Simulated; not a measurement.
Results of a calculation; reference values are marked as such.
All-electron atom: Br3+ in [Ar] 3d10 4s2 4p2.

Code: a radial shooting solver on a logarithmic mesh with Libxc functionals. Model: Dirac Kohn-Sham, exchange-only LDA, spin-unpolarised, spherical densities, finite nucleus; open shells fill j = l - 1/2 first; Fermi nuclear charge, rms radius 4.1629 fm.

Energy parts (eV):
| part | energy |
|---|---|
| total | -70687.651 |
| kinetic | 72525.039 |
| electron-nucleus | -169777.727 |
| Hartree | 28868.480 |
| exchange | -2303.443 |

Orbitals (lengths in bohr, moments of r in powers of bohr):
orbital  occ.  eigenvalue (eV)   <1/r>
1s1/2       2        -13327.24   35.61
2s1/2       2        -1765.984   7.943
2p1/2       2        -1595.438   7.918
2p3/2       4        -1548.027   7.658
3s1/2       2        -273.2793   2.603
3p1/2       2        -213.9544   2.489
3p3/2       4        -207.1027   2.426
3d3/2       4        -103.7393   2.167
3d5/2       6        -102.6478   2.151
4s1/2       2         -52.8175  0.8611
4p1/2       2         -39.0953  0.7513
4p3/2       0         -38.3589  0.7380

The highest occupied level is 4p1/2 at -39.095 eV. For comparison, the ionisation energy in NIST's Atomic Spectra Database is 47.78 eV (measured). In exact Kohn-Sham theory the highest level is minus the ionisation energy, but local and semilocal functionals leave it too shallow, through self-interaction and a potential that decays too fast; potentials with the right tail come closer.

Beside tabulated values, note that spin-unpolarised runs miss the spin-polarisation part of the exchange energy of open shells.

Cost: the calculation behind this needed 0.14 s of wall time on one thread (processor not recorded).
